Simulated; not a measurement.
**Abstraction of H: CH2I2 + C2H5OS → CHI2 + C2H6OS**

Species: CH2I2 (diiodomethane) `ICI`, singlet; C2H5OS `[CH2]S(C)=O`, doublet; CHI2 `I[CH]I`, doublet; C2H6OS (dimethyl sulfoxide) `CS(C)=O`, singlet. A radical takes H: the energy is the difference in strength between two C–H bonds in different surroundings.

Shapes, held fixed at every level: PBE0-D4/def2-TZVP. Flexible molecules stand in one conformer, not always the lowest. Programs: an electronic-structure code. The zero-point and thermal change to 298 K, harmonic and unscaled (PBE0-D4/def2-TZVP), is +1.4 kJ/mol.

```tsv
level	kind	ΔH(298 K) (kJ/mol)	less CCSD(T)/def2-TZVPP	core time (sum over the molecules)
MP2/def2-SVP	perturbation theory	-24.5	-2.1	–
MP2/def2-TZVPP	perturbation theory	-18.9	+3.5	–
PBE-D4/def2-TZVPP	GGA	-20.7	+1.7	38 s
r2SCAN-D4/def2-TZVPP	meta-GGA	-20.5	+1.9	71 s
B3LYP-D4/def2-TZVPP	global hybrid	-20.2	+2.2	58 s
PBE0-D4/def2-TZVPP	global hybrid	-21.6	+0.8	45 s
B2PLYP/def2-TZVPP	double hybrid	-21.3	+1.1	76 s
CCSD(T)/def2-TZVPP	coupled cluster or CI	-22.4	0.0	25 min
```

The highest level, CCSD(T)/def2-TZVPP, gives ΔH(298 K) = -22.4 kJ/mol; the levels span -24.5 to -18.9. The column of differences is taken from that level and isn't an error. No measured value is set beside it here. Spin contamination: CHI2 (⟨S²⟩ up to 0.78). Open shells run unrestricted. For atoms past krypton def2 sets carry core potentials with scalar relativity. Outer-core shells of I are correlated, in sets that cover them unevenly. Core time is wall time times threads, on shared x86 and Arm servers, and rough.

Timing: 32 timed runs behind this (inputs of 4 to 10 atoms) needed 1.6 s to 3.5 min of wall time each (median 4.3 s), on 2 to 4 threads of Arm Neoverse V1 or Arm Neoverse V2 (where recorded). Of these: PBE-D4/def2-TZVPP single point (4 runs), 1.6 to 3.8 s each; CCSD(T)/def2-TZVPP single point (4 runs), 28 s to 3.5 min each. The times give a sense of scale, and aren't a controlled comparison. Some hosts were shared, so the times are rough. The program was a development build.
